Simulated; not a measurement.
Program: an electronic-structure code. Geometries: PBE0-D4/def2-TZVP. ΔE: electronic, gas phase. CCSD(T)/CBS adds triple-zeta CCSD(T) − MP2 to the extrapolated MP2 energy (def2 sets, frozen cores). This one scheme is used for every species. Functionals use def2-TZVPP. Each species was taken in one conformer, which may not be the lowest.

Consider the formal exchange of groups at the Si–C bond: `CC[SiH2]C` + `[CH3][AlH2]` → `[CH3][AlH][SiH2]C` + `CC`.

```csv
species,PBE0 energy (Eh)
`CC[SiH2]C`,-409.62097
`[CH3][AlH2]`,-283.37597
`[CH3][AlH][SiH2]C`,-613.25269
`CC`,-79.75207
```

(1) Work out ΔE.

Largest T1 diagnostic among the species: 0.011.

Results:

(1) ΔE = (-613.25269) + (-79.75207) − (-409.62097) − (-283.37597) = -0.00782 Eh = -20.5 kJ/mol. CCSD(T)/CBS gives -8.7 kJ/mol.

The D4 term adds +4.3 kJ/mol with B3LYP and +2.1 kJ/mol with PBE0; it sums over pairs of atoms, weighted by their polarisabilities, and B3LYP, whose exchange is more repulsive, gets the larger term. From BLYP to BHLYP (50 % exact exchange), in def2-TZVPP and without D4, ΔE moves by +8.8 kJ/mol.

B3LYP here is the variant with VWN-RPA as its local correlation; programs differ in this.

Wall times of runs on species here (7 to 14 atoms): PBE0-D4/def2-TZVPP single point (4 runs), 0.65 to 3.2 s each; PBE0-D4/def2-TZVP vibrational analysis (4 runs), 20 s to 2.6 min each. They ran on 2 to 4 threads of Arm Neoverse V1 or Intel Xeon Platinum 8488C (where recorded). Some hosts were shared, and the program was a development build.
